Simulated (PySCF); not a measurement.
Method: PySCF 2.14.0 with PBE0-D3(BJ)/def2-TZVP // PBE0-D3(BJ)/def2-SVP. Gas-phase values, no solvent. Excitations are Tamm–Dancoff values on a coarser integration grid. The basis has no diffuse functions, so Rydberg states are missing or too high.

Reference species (SMILES): `c1cc2c(C=CS2(=O)=O)cc1` (neutral, multiplicity 1).

```json
{
 "S1–T1 gap (TDA)": "1.47 eV",
 "LUMO": "-2.25 eV"
}
```

Changed species: `c1ccc2[se]ccc2c1` (E = [Se]; the reference has E = S(=O)(=O)).

Question: Give the shifts of the S1–T1 gap (TDA) and LUMO.

Answer: the S1–T1 gap (TDA) falls by 0.17 eV, to 1.30 eV; the LUMO rises by 1.34 eV, to -0.91 eV.
